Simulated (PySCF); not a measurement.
Field gradients from PBE0/pcSseg-1 densities (PySCF, non-relativistic) at GFN2-xTB geometries, isolated species, one conformer each; χzz is the principal value of largest magnitude, with Q(14N) = 0.02044 b, Q(17O) = −0.0256 b, Q(33S) = −0.0678 b. Where η is near 1, a small change in the tensor can flip the sign of χzz. GFN2-xTB bond lengths can be off by several hundredths of an ångström, more for odd bonds, and the gradients follow them. With so small a basis the couplings can be 20 % off.

Question: Rank these 14N sites by the size of the quadrupole coupling, smallest first.
A. N1 (nitrile nitrogen) in `[N:1]#[C:2][c:3]1[n:4][n:5][c:6]([C:7]([F:8])([F:9])[F:10])[s:11]1`
B. The nitrile nitrogen of `N#Cc1coc(C(=O)F)c1`
C. The aniline-type nitrogen of `Cc1pcsc1N(C)C`
D. N10 (pyrrole-type nitrogen) in `[CH2:1]=[CH:2][c:3]1[cH:4][c:5]([SiH2:6][S:7][SiH3:8])[n:9][nH:10]1`
E. The nitrogen bonded to P and H of `CCP1(=N)CC[SiH2]CC1`
F. The imine nitrogen of `C=NCc1cc(SC)co1`

Answer: E (3.078 MHz), D (3.286 MHz), B (4.760 MHz), A (4.999 MHz), F (5.658 MHz), C (6.071 MHz).

Question: These 17O couplings (χzz in MHz, η) are listed in rising order: (-10.17, 0.39); (-8.964, 0.49); (-8.549, 0.04); (9.446, 0.09); (12.17, 0.61). Assign them to: the sulfinyl oxygen of `C=C1[C@@H](C#N)[C@@H](C)C[S@@]1=O`; the silanol oxygen of `C=C[SiH2][C@H](Cl)[SiH2]O`; the furan-type oxygen of `C=NCc1cc(SC)co1`; the amide oxygen of `NC(=O)C1=CSCCC=C1`; the aldehyde oxygen of `O=CC[C@@H](F)Cl`.

Answer: -10.17 MHz, η 0.39: the sulfinyl oxygen of `C=C1[C@@H](C#N)[C@@H](C)C[S@@]1=O`; -8.964 MHz, η 0.49: the silanol oxygen of `C=C[SiH2][C@H](Cl)[SiH2]O`; -8.549 MHz, η 0.04: the furan-type oxygen of `C=NCc1cc(SC)co1`; 9.446 MHz, η 0.09: the amide oxygen of `NC(=O)C1=CSCCC=C1`; 12.17 MHz, η 0.61: the aldehyde oxygen of `O=CC[C@@H](F)Cl`.

Question: These 33S couplings (χzz in MHz, η) are listed in rising order: (-28.05, 0.62); (-25.72, 0.62); (32.66, 0.11); (36.61, 0.93); (47.32, 0.27). Assign them to: the thiocarbonyl sulfur of `F[C@@H]1CC(=S)[C@@H](Cl)C1`; the thiophene-type sulfur of `N#Cc1nnc(C(F)(F)F)s1`; the sulfinyl sulfur of `C=C1[C@@H](C#N)[C@@H](C)C[S@@]1=O`; the thiophene-type sulfur of `Cc1pcsc1N(C)C`; the sulfide sulfur of `NC(=O)C1=CSCCC=C1`.

Answer: -28.05 MHz, η 0.62: the thiophene-type sulfur of `Cc1pcsc1N(C)C`; -25.72 MHz, η 0.62: the thiophene-type sulfur of `N#Cc1nnc(C(F)(F)F)s1`; 32.66 MHz, η 0.11: the sulfinyl sulfur of `C=C1[C@@H](C#N)[C@@H](C)C[S@@]1=O`; 36.61 MHz, η 0.93: the sulfide sulfur of `NC(=O)C1=CSCCC=C1`; 47.32 MHz, η 0.27: the thiocarbonyl sulfur of `F[C@@H]1CC(=S)[C@@H](Cl)C1`.

All sites together:

| nucleus | site | Vzz (au) | η | χzz (MHz) |
| --- | --- | --- | --- | --- |
| 14N | N1 (nitrile nitrogen) in [N:1]#[C:2][c:3]1[n:4][n:5][c:6]([C:7]([F:8])([F:9])[F:10])[s:11]1 | -1.041 | 0.08 | -4.999 |
| 14N | the imine nitrogen of C=NCc1cc(SC)co1 | -1.178 | 0.37 | -5.658 |
| 14N | the nitrile nitrogen of N#Cc1coc(C(=O)F)c1 | -0.991 | 0.15 | -4.760 |
| 14N | the aniline-type nitrogen of Cc1pcsc1N(C)C | -1.264 | 0.04 | -6.071 |
| 14N | the nitrogen bonded to P and H of CCP1(=N)CC[SiH2]CC1 | 0.641 | 0.74 | 3.078 |
| 14N | N10 (pyrrole-type nitrogen) in [CH2:1]=[CH:2][c:3]1[cH:4][c:5]([SiH2:6][S:7][SiH3:8])[n:9][nH:10]1 | -0.684 | 0.40 | -3.286 |
| 17O | the sulfinyl oxygen of C=C1[C@@H](C#N)[C@@H](C)C[S@@]1=O | 1.691 | 0.39 | -10.17 |
| 17O | the silanol oxygen of C=C[SiH2][C@H](Cl)[SiH2]O | 1.490 | 0.49 | -8.964 |
| 17O | the furan-type oxygen of C=NCc1cc(SC)co1 | 1.421 | 0.04 | -8.549 |
| 17O | the amide oxygen of NC(=O)C1=CSCCC=C1 | -1.570 | 0.09 | 9.446 |
| 17O | the aldehyde oxygen of O=CC[C@@H](F)Cl | -2.023 | 0.61 | 12.17 |
| 33S | the thiocarbonyl sulfur of F[C@@H]1CC(=S)[C@@H](Cl)C1 | -2.971 | 0.27 | 47.32 |
| 33S | the thiophene-type sulfur of N#Cc1nnc(C(F)(F)F)s1 | 1.614 | 0.62 | -25.72 |
| 33S | the sulfinyl sulfur of C=C1[C@@H](C#N)[C@@H](C)C[S@@]1=O | -2.050 | 0.11 | 32.66 |
| 33S | the thiophene-type sulfur of Cc1pcsc1N(C)C | 1.761 | 0.62 | -28.05 |
| 33S | the sulfide sulfur of NC(=O)C1=CSCCC=C1 | -2.298 | 0.93 | 36.61 |

Time and hardware: 11 timed runs behind this (PBE0/pcSseg-1 NMR shielding; inputs of 10 to 25 atoms) needed 14 s to 2.2 min of wall time each (median 55 s), on one thread of various Arm Neoverse and Intel Xeon processors (where recorded). Some hosts were shared, so the times are rough.
